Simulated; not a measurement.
[CoH(CN)5]3- (C5HCoN5³⁻), relaxed as a singlet with RKS PBE-D4/def2-SVP, starting from the GFN2-xTB (ALPB water) geometry. Force threshold 0.03 eV/Å.

A multiply charged anion in the gas phase is held together partly by the finite basis. A triplet lies near this restricted singlet, and broken spin symmetry wasn't tried. The highest occupied level of the charge -3 singlet lies above zero (up to 6.91 eV). The electron is either unbound and held by the finite basis, or the level is raised by self-interaction error. At PBE0-D4/def2-TZVPD a triplet of charge -3 lies 1.57 eV below the restricted singlet, each at its own geometry.

Start:

```tsv
atom	x (Å)	y (Å)	z (Å)
Co1	-0.315	0.020	0.119
H2	-1.848	0.116	0.696
C3	1.382	-0.086	-0.520
N4	2.467	-0.156	-0.929
C5	-0.741	-1.382	-1.008
N6	-0.998	-2.265	-1.718
C7	0.260	1.413	1.189
N8	0.631	2.288	1.858
C9	0.189	-1.187	1.424
N10	0.519	-1.947	2.239
C11	-0.668	1.217	-1.245
N12	-0.879	1.968	-2.106
```

Estimate the energy that the relaxation releases and the steps that it takes.

74.9 kJ/mol, in 5 steps; 11 s on 6 threads of Intel Xeon on a shared host. No frequencies were taken in this run, so the end may be a saddle point.

Does the start keep its bonding and symmetry?

By distances, no bond broke or formed. The bond that changes most is Co1–C3, from 1.82 to 1.96 Å (atoms count from 1). Point group C4v at the start, C4v at the end, both within 0.05 Å.

Predict the relaxed structure.


```csv
atom,x (Å),y (Å),z (Å)
Co1,-0.133,0.008,0.050
H2,-1.540,0.096,0.580
C3,1.699,-0.106,-0.641
N4,2.810,-0.175,-1.059
C5,-0.803,-1.421,-1.022
N6,-1.257,-2.306,-1.673
C7,0.227,1.457,1.239
N8,0.414,2.359,1.991
C9,0.153,-1.219,1.483
N10,0.294,-1.980,2.386
C11,-0.729,1.255,-1.266
N12,-1.136,2.032,-2.069
```
Bond lengths: 5 × C–N 1.19 Å; 5 × C–Co 1.91 to 1.96 Å; 1 × Co–H 1.51 Å.
